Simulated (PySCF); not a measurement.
Sn(H)(Et)2(NH2), C₄H₁₃NSn, SMILES C[CH2][SnH]([NH2])[CH2]C, GFN2-xTB optimised geometry.

```
19

Sn    -0.55    -0.17     0.00
N     -1.38    -0.87    -1.73
C     -1.50    -1.34     1.60
C     -3.01    -1.30     1.54
C      1.68    -0.17     0.00
C      2.29     0.65     1.12
H     -1.11     1.43     0.00
H     -1.06    -0.42    -2.57
H     -1.27    -1.87    -1.88
H     -1.15    -0.96     2.56
H     -1.15    -2.37     1.51
H     -3.37    -1.68     0.58
H     -3.43    -1.92     2.33
H     -3.38    -0.29     1.66
H      2.01    -1.21     0.07
H      2.00     0.21    -0.97
H      2.01     0.25     2.09
H      3.37     0.63     1.04
H      1.96     1.68     1.06
```

Density from PBE0/def2-SVP, def2 effective core potentials past Kr (PySCF) at that geometry. The core electrons that the potentials of Sn replace are not part of the density.

Minimum of the electron density along straight lines between bonded atoms, close to the bond critical point (lines longer than 1.1 times the sum of covalent radii, or with two minima, are not listed):

| bond | length / Å | ρ at the minimum / e bohr⁻³ | ∇²ρ there / e bohr⁻⁵ | position (fraction from the first atom) |
|---|---|---|---|---|
| Sn1–N2 | 2.043 | 0.106 | 0.41 | 0.50 |
| Sn1–C3 | 2.199 | 0.095 | 0.12 | 0.50 |
| C3–C4 | 1.514 | 0.244 | -0.55 | 0.50 |
| Sn1–C5 | 2.224 | 0.091 | 0.12 | 0.50 |
| C5–C6 | 1.514 | 0.245 | -0.55 | 0.50 |
| Sn1–H7 | 1.701 | 0.110 | 0.15 | 0.62 |
| N2–H8 | 1.011 | 0.330 | -1.50 | 0.76 |
| N2–H9 | 1.012 | 0.330 | -1.50 | 0.76 |
| C3–H10 | 1.089 | 0.274 | -0.98 | 0.62 |
| C3–H11 | 1.090 | 0.273 | -0.97 | 0.62 |
| C4–H12 | 1.086 | 0.279 | -1.03 | 0.63 |
| C4–H13 | 1.089 | 0.275 | -1.00 | 0.62 |
| C4–H14 | 1.086 | 0.278 | -1.02 | 0.62 |
| C5–H15 | 1.090 | 0.273 | -0.97 | 0.62 |
| C5–H16 | 1.089 | 0.274 | -0.98 | 0.62 |
| C6–H17 | 1.086 | 0.277 | -1.01 | 0.62 |
| C6–H18 | 1.090 | 0.275 | -1.00 | 0.62 |
| C6–H19 | 1.086 | 0.277 | -1.02 | 0.62 |
